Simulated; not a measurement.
`[CH3][Hf]([F])([F])[Br]`, relaxed with RKS PBE0-D4/def2-TZVP in the Gaussian-basis code of the program from a GFN2-xTB geometry. The force threshold is 0.005 eV/Å; the program also tests the step.

Charge 0, multiplicity 1. Hf: def2 effective core potential.

Start:

```xyz
8

C    -0.007   -0.038   -1.309
Hf   -0.112   -0.124    0.886
F     1.688   -0.167    1.420
F    -0.693    1.588    1.394
Br   -1.067   -1.396    2.799
H     0.593   -0.811   -1.807
H     0.532    0.905   -1.494
H    -0.934    0.043   -1.889
```

| step | energy (eV) | largest force (eV/Å) | largest move (Å) |
| --- | --- | --- | --- |
| 1 | -77867.3580 | 1.059 | 0.000 |
| 2 | -77867.6076 | 0.547 | 0.195 |
| 3 | -77867.7537 | 0.356 | 0.196 |
| 4 | -77867.8445 | 0.186 | 0.196 |
| 5 | -77867.8935 | 0.319 | 0.195 |
| 6 | -77867.9071 | 0.257 | 0.156 |
| 7 | -77867.9102 | 0.089 | 0.061 |
| 8 | -77867.9107 | 0.010 | 0.014 |
| 9 | -77867.9108 | 0.005 | 0.012 |
| 10 | -77867.9108 | 0.013 | 0.019 |
| 11 | -77867.9108 | 0.006 | 0.007 |
| 12 | -77867.9108 | 0.003 | 0.006 |

End:

```xyz
8

C    -0.023   -0.059   -1.164
Hf    0.089    0.150    1.014
F     1.935    0.076    1.428
F    -0.632    1.859    1.390
Br   -1.235   -1.733    2.001
H     0.393   -1.019   -1.488
H     0.536    0.736   -1.671
H    -1.062   -0.010   -1.509
```

Hardware: 4 threads of an AMD EPYC 7B13 on a shared host. Wall time 43 s, peak host memory 0.62 GiB.
